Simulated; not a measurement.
Values are calculated unless marked as measured or tabulated.
Spin polarisation of the 5f12 shell in the fermium ion Fm+. Start: [Rn] 5f(up 6, down 6) 7s(up 0.5, down 0.5); electrons of 5f are moved from spin down to spin up, other shells keep equal spins. Code: a radial shooting solver on a logarithmic mesh with Libxc functionals. Model: scalar-relativistic Kohn-Sham, BLYP, spin-polarised, spherical densities, point nucleus.

moment (Bohr magnetons),E - E(0) (eV),e(5f up) (eV),e(5f down) (eV),7s down minus up (eV)
0,0.000,-11.597,-11.597,0.000
0.5,-0.035,-11.735,-11.454,0.024
1,-0.140,-11.869,-11.308,0.048
1.5,-0.316,-11.999,-11.157,0.073
2,-0.561,-12.125,-11.003,0.097

At moment 2 the spin-polarisation energy is -0.561 eV and the 5f exchange splitting 1.122 eV, that is 0.561 eV per Bohr magneton; E = -I m^2/4 would give I = 0.561 eV.

Timing: 5 timed runs behind this took 0.51 s of wall time each, on one thread (processor not recorded).
